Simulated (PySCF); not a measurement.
A survey of 17O NMR shifts

Level of theory: GFN2-xTB structure, GIAO PBE0/pcSseg-1 shieldings, in PySCF 2.14 (one averaged value for each set of equivalent atoms, gas phase, a single conformation, no relativistic terms).

Shieldings were converted by a linear fit to measured shifts: 17O (scatter 10.7 ppm rms, 12.2 ppm with the 3 outliers that the fit left out vs liquid water, solution or neat liquid). A few per cent of atoms miss by over 2 rms, more outside the fitted compound classes.

(1) Give the 17O shifts of `CO[Si@@H](C=O)[C@@H](C)F`, `C=C[Si@@]1(Cl)O[Si@H](C)[SiH2][SiH2]1`, `F[C@@H]1CC[C@H](O[SiH3])O1`.

(2) Match the shifts 561.7, 497.5, 41.9 ppm to `O=C(C1[SiH2]C[SiH2]1)C(F)(F)F`, `C#C[SiH2][C@H]([SiH3])OC(F)(F)F`, `C[C@H](C(=O)C[SiH3])C(F)(F)F`.

Answers

(1) 
```tsv
compound	environment	δ (ppm)
[CH3:1][O:2][Si@@H:3]([CH:4]=[O:5])[C@@H:6]([CH3:7])[F:8]	O5: carbonyl oxygen	845.4
[CH3:1][O:2][Si@@H:3]([CH:4]=[O:5])[C@@H:6]([CH3:7])[F:8]	O2: oxygen bonded to C, Si	-42.3
C=C[Si@@]1(Cl)O[Si@H](C)[SiH2][SiH2]1	oxygen bonded to 2 Si, in a 5-membered ring	64.2
[F:1][C@@H:2]1[CH2:3][CH2:4][C@H:5]([O:6][SiH3:7])[O:8]1	O8: ether oxygen	116.2
[F:1][C@@H:2]1[CH2:3][CH2:4][C@H:5]([O:6][SiH3:7])[O:8]1	O6: oxygen bonded to C, Si	31.2
```

(2) 561.7: C[C@H](C(=O)C[SiH3])C(F)(F)F (ketone oxygen); 497.5: O=C(C1[SiH2]C[SiH2]1)C(F)(F)F (ketone oxygen); 41.9: C#C[SiH2][C@H]([SiH3])OC(F)(F)F (ether oxygen).

Run times: 6 timed runs behind this (PBE0/pcSseg-1 NMR shielding; inputs of 17 to 20 atoms) needed 36 s to 2.8 min of wall time each (median 75 s), on one thread of various Arm Neoverse and Intel Xeon processors. The hosts were shared with other jobs.
